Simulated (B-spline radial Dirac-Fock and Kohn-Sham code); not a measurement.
Calculated with a radial finite-basis atomic code, using Dirac-Fock (average of configuration) total-energy differences with a finite nucleus, the Breit interaction including its frequency dependence, and self-energy and vacuum-polarisation corrections. Free atoms and ions in their tabulated ground configurations, energies from the vacuum level.

Q: Order these levels by binding energy, lowest first.
A. Cu 2s
B. As⁵⁺ 2p1/2
C. Xe⁶⁺ 3d3/2
D. Bh⁴⁺ 4d5/2
E. Bh⁴⁺ 4f7/2
F. Tb²⁺ 3d5/2

A: C (769.9 eV), E (849.5 eV), A (1106.3 eV), F (1258.1 eV), D (1345.3 eV), B (1440.8 eV).
